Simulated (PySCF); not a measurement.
Q: What does the PBE0-D3(BJ)/def2-SVP structure of `FC(F)(F)Cc1[c]occ1` [radical] look like in three dimensions? (Doublet state.)

A: 
```
atom  x, y, z in Å
F1    -3.1828    0.4304   -0.1749
C2    -1.9213    0.4084    0.2653
F3    -1.9322   -0.0899    1.5004
F4    -1.5065    1.6797    0.3487
C5    -1.0477   -0.3971   -0.6678
C6     0.3709   -0.4822   -0.2245
C7     1.0854   -1.5823    0.1375
O8     2.3292   -1.3252    0.4840
C9     2.4873    0.0262    0.3662
C10    1.3258    0.5897   -0.0623
H11   -1.1300    0.0763   -1.6588
H12   -1.4883   -1.4003   -0.7445
H13    3.4671    0.4175    0.6247
H14    1.1419    1.6477   -0.2383
```

Any rigid rotation of these coordinates is as good. Atoms count from 1 in this order. The 5-membered ring C6–C7–O8–C9–C10 has internal angles of 102.9° to 114.1° (sum 540°, against 540° for a flat polygon); it is planar, 0.00 Å rms from its mean plane, widest ring torsion 0°. Of the pairs four or more bonds apart, F4···C10 is among the closest relative to their van der Waals radii: 3.06 Å, 97 % of the sum of Bondi's values. The 5 C–C bonds span 1.360 Å (C9–C10, aromatic) to 1.511 Å (C2–C5, drawn single), a spread of 0.151 Å. C10 (carbon bonded to 2 C and H) is planar (angles 126.7°, 126.3° and 107.0°, sum 360.0°, 0.00 Å off the plane of its three neighbours).

Bonds between heavy atoms (Å): F1–C2 1.336, C2–F3 1.332, C2–F4 1.340, C2–C5 1.511, C5–C6 1.489, C6–C7 1.361, C7–O8 1.317, O8–C9 1.366, C9–C10 1.360, C6–C10 1.445.

Computed with PySCF 2.14.0, PBE0-D3(BJ)/def2-SVP geometry optimisation, gas phase.

Point group: C1 (no symmetry element, even within 0.4 Å). No frequency check. ⟨S²⟩ = 0.764 (exact for a doublet: 0.75). Torsions: C2–C5–C6–C7 117°.

One conformer stands for the species.

The PBE0-D3(BJ)/def2-SVP geometry optimisation behind this (14 atoms in its input) needed 7.4 min of wall time on one thread (processor not recorded).
